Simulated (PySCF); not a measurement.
Spinor energies of U⁸²⁺ (uranium, charge +82)

Start: [Ne]. Calculated with PySCF 2.14 in an uncontracted even-tempered set (16 s from 78 bohr⁻², ratio 2.4; 14 p from 100 bohr⁻², ratio 2.4; 5 d from 350 bohr⁻², ratio 2.6; 4 f from 520 bohr⁻², ratio 2.6): generalised Hartree-Fock with the X2C-1e Hamiltonian and a Gaussian nucleus; one run each with spin-orbit coupling (SO) switched off, then screened by Boettger's factors.

```tsv
spinor shell	electrons	ε, spin-free (eV)	ε, screened SO (eV)	weight of nominal j (screened SO)	rms radius, screened SO (bohr)
1s1/2	2	-124894.4	-124836.1	1.000	0.0153
2s1/2	2	-29940.5	-29925.8	1.000	0.0609
2p1/2	2	-26323.5	-29243.3	1.000	0.0509
2p3/2	4	-26323.5	-25294.8	1.000	0.0600
```

| quantity | spin-free | screened SO |
| --- | --- | --- |
| E (hartree) | -18088.98908 | -18154.58750 |
| M_J | 0 | 0 |
| ⟨J²⟩ | 0.000 | 0.000 |
| ⟨L²⟩ | 0.000 | 0.096 |
| ⟨S²⟩ | 0.000 | 0.096 |

Breit and QED terms are absent; they matter most for the inner s and p1/2 levels.

Densities and radii are taken from the X2C orbitals without a picture-change correction, which distorts them close to the nucleus.

Without spin-orbit coupling the j labels of p, d and f shells carry no meaning; the spin-free column gives the mean over the occupied spinors of each nl shell.
